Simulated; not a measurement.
Geometry optimisation, RKS LDA/STO-3G.

Input file:

```yaml
crystal:
  periodic: [false, false, false]
  atoms:
    - { symbol: "N", position_ang: [-1.2743, -0.4888, 1.1901] }
    - { symbol: C, position_ang: [0.0708, -0.2505, 1.5481] }
    - { symbol: O, position_ang: [0.2469, 1.0982, 1.8768] }
    - { symbol: Si, position_ang: [1.258, -0.6931, 0.0981] }
    - { symbol: B, position_ang: [0.9131, 0.5069, -1.4031] }
    - { symbol: Si, position_ang: [-0.8232, 0.6487, -2.2466] }
    - { symbol: H, position_ang: [-1.8879, -0.1601, 1.9972] }
    - { symbol: H, position_ang: [-1.4464, -1.4509, 1.0323] }
    - { symbol: H, position_ang: [0.3276, -0.8905, 2.455] }
    - { symbol: H, position_ang: [1.1444, 1.1392, 2.4043] }
    - { symbol: H, position_ang: [2.5777, -0.6225, 0.5515] }
    - { symbol: H, position_ang: [0.9068, -2.0696, -0.3132] }
    - { symbol: H, position_ang: [1.7629, 1.191, -1.8011] }
    - { symbol: H, position_ang: [-1.2303, -0.6808, -2.7371] }
    - { symbol: H, position_ang: [-0.7525, 1.5739, -3.3557] }
    - { symbol: H, position_ang: [-1.8168, 1.1263, -1.2523] }
basis:
  gaussian: { orbitals: STO-3G }
hamiltonian:
  xc: lda
relax:
  f_tol: 0.02
  max_steps: 40
output:
  orbitals: {}
```

Run as:

```bash
$ dft run input.yaml --threads 1 --pin off --max-ram 2048MiB --backend cpu --events-out ev --progress --plain --runs-dir out
```

Task: Where does it end, and by what steps?

Result: The run ended unconverged. Limits of this set-up: minimal basis. After 39 steps the energy has fallen by 3.289 eV; H7 moved furthest, 1.99 Å. Joined: N1–B5.

```json
{"step": "0", "energy less start (eV)": "0.0000", "largest force component (eV/Å)": "3.842", "accepted": "yes"}
{"step": "2", "energy less start (eV)": "-0.5638", "largest force component (eV/Å)": "0.327", "accepted": "yes"}
{"step": "4", "energy less start (eV)": "-0.5832", "largest force component (eV/Å)": "0.188", "accepted": "yes"}
{"step": "6", "energy less start (eV)": "-0.5865", "largest force component (eV/Å)": "0.070", "accepted": "yes"}
{"step": "8", "energy less start (eV)": "-0.5890", "largest force component (eV/Å)": "0.063", "accepted": "yes"}
{"step": "10", "energy less start (eV)": "-0.5904", "largest force component (eV/Å)": "0.054", "accepted": "yes"}
{"step": "12", "energy less start (eV)": "-0.5920", "largest force component (eV/Å)": "0.135", "accepted": "yes"}
{"step": "14", "energy less start (eV)": "-0.5955", "largest force component (eV/Å)": "0.072", "accepted": "yes"}
{"step": "16", "energy less start (eV)": "-0.6018", "largest force component (eV/Å)": "0.182", "accepted": "yes"}
{"step": "18", "energy less start (eV)": "-0.6107", "largest force component (eV/Å)": "0.165", "accepted": "yes"}
{"step": "20", "energy less start (eV)": "-0.6182", "largest force component (eV/Å)": "0.078", "accepted": "yes"}
{"step": "22", "energy less start (eV)": "-0.6673", "largest force component (eV/Å)": "0.233", "accepted": "yes"}
{"step": "24", "energy less start (eV)": "-1.1305", "largest force component (eV/Å)": "0.808", "accepted": "yes"}
{"step": "26", "energy less start (eV)": "-2.2719", "largest force component (eV/Å)": "1.256", "accepted": "yes"}
{"step": "28", "energy less start (eV)": "-2.8253", "largest force component (eV/Å)": "0.726", "accepted": "yes"}
{"step": "30", "energy less start (eV)": "-2.9737", "largest force component (eV/Å)": "0.640", "accepted": "yes"}
{"step": "32", "energy less start (eV)": "-3.1136", "largest force component (eV/Å)": "0.726", "accepted": "yes"}
{"step": "34", "energy less start (eV)": "-3.2497", "largest force component (eV/Å)": "0.653", "accepted": "yes"}
{"step": "36", "energy less start (eV)": "-3.2776", "largest force component (eV/Å)": "0.188", "accepted": "yes"}
{"step": "38", "energy less start (eV)": "-3.2832", "largest force component (eV/Å)": "0.089", "accepted": "yes"}
{"step": "39", "energy less start (eV)": "-3.2893", "largest force component (eV/Å)": "0.293", "accepted": "yes"}
```

```xyz
16
Properties=species:S:1:pos:R:3
N -0.703 0.474 0.776
C 0.261 -0.640 1.468
O 0.566 -0.291 2.816
Si 1.481 -0.495 -0.011
B 0.056 0.699 -0.659
Si -1.040 0.117 -2.165
H -0.727 1.338 1.398
H -1.711 0.137 0.720
H -0.373 -1.559 1.504
H 1.386 0.333 2.721
H 2.722 0.022 0.553
H 1.781 -1.828 -0.513
H 0.367 1.828 -0.741
H -1.463 -1.273 -2.081
H -0.352 0.244 -3.437
H -2.275 0.872 -2.304
```

The run took 59 s on 1 thread of AMD EPYC 9R45 96-Core Processor (Zen 5), on a shared host, peak memory 0.21 GiB.
